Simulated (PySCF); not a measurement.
The PySCF input:
```python
from pyscf import gto, scf, dft

mol = gto.M(
    atom='''
C     3.548107   -0.203676   -0.688541
C     2.163927   -0.753502   -0.792932
O     1.229824    0.283744   -0.521921
Ge   -0.410649    0.224448    0.122724
F    -0.597413    1.947165    0.556509
Cl   -1.834137   -0.098197   -1.345992
Cl   -0.644889   -0.940629    1.790713
H     3.672803    0.596256   -1.394056
H     4.272050   -0.986987   -0.998192
H     3.717417    0.085215    0.224742
H     1.908206   -1.111911   -1.829366
H     1.977301   -1.602575   -0.059101
''',
    basis='sto-3g',
    charge=0,
    spin=0,
    verbose=3,
)

mf = dft.RKS(mol)
mf.xc = 'tpss'
mf.kernel()
g = mf.nuc_grad_method()
grad = g.kernel()
```

Task: What is the computed Mulliken (on the basis functions themselves) charges in atom order (TPSS/STO-3G, gradient (PySCF))?

Result: C1 -0.25, C2 -0.01, O3 -0.31, Ge4 0.89, F5 -0.15, Cl6 -0.30, Cl7 -0.29, H8 0.09, H9 0.09, H10 0.11, H11 0.07, H12 0.06

Task: Predict the HOMO-LUMO gap from TPSS/STO-3G, gradient.

Result: 4.53 eV

Task: Give the total energy at the level TPSS/STO-3G, gradient.

Result: -3214.4412 Eh

Task: What is the computed dipole moment (TPSS/STO-3G, gradient)?

Result: 2.53 D
